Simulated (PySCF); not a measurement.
**³¹P chemical shifts**

One conformer, in vacuum, rapidly exchanging positions averaged, no relativistic terms. NMR shieldings at PBE0/pcSseg-1/GIAO; geometry: GFN2-xTB; PySCF 2.14.0 with density-fitted response routines.

Shieldings were converted by a linear fit to measured shifts: ³¹P (scatter 18.1 ppm rms vs H3PO4, solution or neat liquid). A few per cent of atoms miss by over 2 rms, more outside the fitted compound classes.

Task: Give the ³¹P shifts of `C[C@@H]1CC[P@H](=O)C[C@@H]1[SiH3]`, `CC[Si@H]1CC[P@H](=O)CC1`, `C#C[P@@](=O)(O)CC(C)(C)C`, `C#CC[P@@](=O)(O)C(C)(C)C`.

Result: 
```
                         compound                                           environment  δ (ppm)
C[C@@H]1CC[P@H](=O)C[C@@H]1[SiH3]  phosphorus bonded to 2 C, O, H, in a 6-membered ring      2.2
          CC[Si@H]1CC[P@H](=O)CC1  phosphorus bonded to 2 C, O, H, in a 6-membered ring     14.0
         C#C[P@@](=O)(O)CC(C)(C)C                         phosphorus bonded to 2 C, 2 O     13.7
         C#CC[P@@](=O)(O)C(C)(C)C                         phosphorus bonded to 2 C, 2 O     43.4
```

Task: Order these by ³¹P shift, lowest first.
A. Cc1cccc(P2CC2)c1
B. C[Si@H]1CC[P@@](C)(=O)CC1
C. CC[P@@]1(=O)CC=C(OC)C1
D. C=Cc1c[pH]c(C)c1C=C

Result: A (-194.9 ppm, phosphorus bonded to 3 C, in a 3-membered ring), D (-52.2 ppm, ring phosphorus), B (11.7 ppm, phosphorus bonded to 3 C, O, in a 6-membered ring), C (37.6 ppm, phosphorus bonded to 3 C, O, in a 5-membered ring).

Run times: 8 timed runs behind this (PBE0/pcSseg-1 NMR shielding; inputs of 21 to 24 atoms) took 52 s to 2.9 min of wall time each (median 62 s), on one thread of various Arm Neoverse and Intel Xeon processors (where recorded). Some hosts were shared with other jobs.
